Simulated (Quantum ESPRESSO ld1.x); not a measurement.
Values are calculated unless marked as measured or tabulated.
All-electron atom: U I in [Rn] 5f3 6d1 7s1.75 7p0.25 (fractional occupations, a model configuration). Level of theory: Dirac Kohn-Sham, RPBE, spin-unpolarised, spherical densities, point nucleus; open shells fill j = l - 1/2 first (ld1.x of Quantum ESPRESSO 7.5).

Normalised radial functions P(r) = r R(r) (large component), r in bohr:

```
   r/bohr * 5f7/2 (the largest magnitude, 0.854, reaches the edge; | marks zero)
0.0005455                             *
0.0006453                             *
0.0007634                             *
 0.000903                             *
 0.001068                             *
 0.001264                             *
 0.001495                             *
 0.001768                             *
 0.002092                             *
 0.002474                             *
 0.002927                             *
 0.003462                             *
 0.004096                             *
 0.004845                             *
 0.005731                             *
  0.00678                             *
 0.008085                             *
 0.009564                             *
  0.01131                             *
  0.01338                             *
  0.01583                             *
  0.01873                             *
  0.02215                             *
  0.02621                             *
    0.031                             *
  0.03667                             *
  0.04338                             *
  0.05131                             |*
   0.0607                             |*
  0.07181                             | *
  0.08494                             |  *
   0.1005                             |    *
   0.1189                             |     *
   0.1406                             |       *
   0.1663                             |          *
   0.1968                             |           *
   0.2328                             |            *
   0.2753                             |           *
   0.3257                             |         *
   0.3853                             |    *
   0.4558                            *|
   0.5391                    *        |
   0.6378             *               |
   0.7544       *                     |
   0.8924   *                         |
    1.056  *                          |
    1.249   *                         |
    1.477     *                       |
    1.762         *                   |
    2.084             *               |
    2.465                 *           |
    2.916                    *        |
    3.449                       *     |
     4.08                         *   |
    4.827                          *  |
     5.71                           * |
    6.755                            *|
     7.99                             *
    9.452                             *
    11.18                             *
    13.23                             *
    15.65                             *
    18.51                             *
    21.89                             *
```

5f7/2 (empty): eigenvalue -2.788 eV, 1 radial node at r = 0.442 bohr, <r> = 1.54 bohr, 90 % of the charge inside 2.56 bohr.

Cost: the calculation behind this took 2 s on one thread (processor not recorded).
